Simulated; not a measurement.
Q: The mean radii <r> (bohr) of the occupied orbitals of an atom or ion are listed with their occupations. All-electron calculation, scalar-relativistic Kohn-Sham, LDA (Slater exchange, Perdew-Wang correlation), spin-unpolarised, spherical densities, point nucleus. Program: a radial shooting solver on a logarithmic mesh with Libxc functionals.

| orbital | occ. | <r> |
|---|---|---|
| 1s | 2 | 0.01100 |
| 2s | 2 | 0.04620 |
| 2p | 6 | 0.04522 |
| 3s | 2 | 0.1200 |
| 3p | 6 | 0.1279 |
| 3d | 10 | 0.1173 |
| 4s | 2 | 0.2568 |
| 4p | 6 | 0.2837 |
| 4d | 10 | 0.2929 |
| 4f | 14 | 0.2806 |
| 5s | 2 | 0.5139 |
| 5p | 6 | 0.5893 |
| 5d | 10 | 0.6746 |
| 6s | 2 | 1.108 |
| 6p | 6 | 1.417 |
| 5f | 14 | 0.9009 |
| 6d | 4 | 2.403 |

Name the element and its charge.

A: Z = 105, dubnium, charge +1: Db+ in [Rn] 5f14 6d4. The 1s radius gives Z: for a bare nucleus <r> = (2 gamma + 1)/(2Z) with gamma = sqrt(1 - (Z/c)^2), 0.01088 bohr for Z = 105, and screening makes it slightly larger (0.01100 here). The occupations add up to 104, and the charge is Z minus that.

Time and hardware: the run behind this needed 0.32 s (wall time) on one thread (processor not recorded).
